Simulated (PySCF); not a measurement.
# Variants of one PySCF input: InN⁺

Base input, run as `OMP_NUM_THREADS=1 python input.py` with PySCF 2.14:

```python
from pyscf import gto, scf, mp

mol = gto.M(
    atom='In 0 0 0; N 0 0 2.252',
    basis='lanl2dz',
    ecp={'In': 'lanl2dz'},
    charge=1,
    spin=3,
    symmetry=True,
    verbose=4,
)
mf = scf.UHF(mol)
mf.kernel()
mp.MP2(mf, frozen=1).kernel()
mf.dip_moment()
print('orbital energies (hartree):', [e[max(0, n-3):n+3].round(4) for e, n in zip(mf.mo_energy, mol.nelec)])
```

Base result: E(SCF) = -55.961635 Eh, 13 cycles, E(MP2) − E(SCF) = -0.04647 Eh, ⟨S²⟩ = 3.780. The bond length is a typed value, not an optimised one. The dipole of an ion depends on the origin. No search for the lowest solution was made.

Hardware: Intel Xeon 6975P-C, 1 thread, shared host. Wall time 0.55 s, peak memory 0.11 GiB.

Each row names what differs from the base; energies in brackets are changes from the base.

| change | result |
| --- | --- |
| Cartesian functions: off → on | E(SCF) = -55.961635 Eh (+0.0000 eV), 13 cycles, E(MP2) − E(SCF) = -0.04647 Eh, ⟨S²⟩ = 3.780 |
| functional: none (Hartree–Fock) → 0.5*hf+0.5*b88,lyp; SCF type: UHF → UKS; step after the SCF: mp2 → analyze | E(SCF) = -56.196552 Eh, 10 cycles, ⟨S²⟩ = 3.772 |
| spin (2S): 3 → 7 [a high spin state] | E(SCF) = -55.308007 Eh (+17.7861 eV), 8 cycles, E(MP2) − E(SCF) = -0.00565 Eh, ⟨S²⟩ = 15.750 |
| charge: 1 → 0; spin (2S): 3 → 2 [spin-contaminated] | not converged: SCF after 50 cycles |
| functional: none (Hartree–Fock) → b3pw91; SCF type: UHF → UKS; step after the SCF: mp2 → analyze | E(SCF) = -56.210867 Eh, 9 cycles, ⟨S²⟩ = 3.765 |
| geometry: bond 2.252 → bond 2.32 | E(SCF) = -55.966935 Eh (-0.1442 eV), 12 cycles, E(MP2) − E(SCF) = -0.04602 Eh, ⟨S²⟩ = 3.777 |
| charge: 1 → 0; spin (2S): 3 → 4 | not converged: SCF after 50 cycles |
| level shift (hartree): none → 5 [unsound on purpose] | not converged: SCF after 50 cycles |
| functional: none (Hartree–Fock) → slater,; SCF type: UHF → UKS; step after the SCF: mp2 → analyze [unsound on purpose] | E(SCF) = -55.244756 Eh, 10 cycles, ⟨S²⟩ = 3.761 |
| basis set: lanl2dz → crenbl; frozen orbitals: 1 → 0 [with its own core potential] | E(SCF) = -66.054975 Eh, 13 cycles, E(MP2) − E(SCF) = -0.23369 Eh, ⟨S²⟩ = 3.793 |
| basis set: lanl2dz → def2-svpd; frozen orbitals: 1 → 5 [with its own core potential] | E(SCF) = -243.327045 Eh, 14 cycles, E(MP2) − E(SCF) = -0.12958 Eh, ⟨S²⟩ = 3.790 |
| basis set: lanl2dz → x2c-svpall; core potential: on → off; spin-free X2C: off → on; frozen orbitals: 1 → 19 | E(SCF) = -5931.874018 Eh, 12 cycles, E(MP2) − E(SCF) = -0.11862 Eh, ⟨S²⟩ = 3.784 |
| step after the SCF: mp2 → tda; number of roots: default → 6 | E(SCF) = -55.961635 Eh (+0.0000 eV), 13 cycles, ⟨S²⟩ = 3.780, first excitations without spin–orbit coupling 3.40, 3.40, 4.49, 5.96, 5.96 eV |
| core potential: on → off [unsound on purpose] | stops with ValueError (Not enough orbitals for (29, 26) electrons in irreps A1 E1x E1y (irrep_norb: 17)) |
| functional: none (Hartree–Fock) → pw6b95; SCF type: UHF → UKS; step after the SCF: mp2 → analyze | E(SCF) = -56.286941 Eh, 9 cycles, ⟨S²⟩ = 3.764 |
| charge: 1 → 3 [another spin of the ion may lie lower] | E(SCF) = -54.480072 Eh (+40.3154 eV), 11 cycles, E(MP2) − E(SCF) = -0.03067 Eh, ⟨S²⟩ = 3.753 |
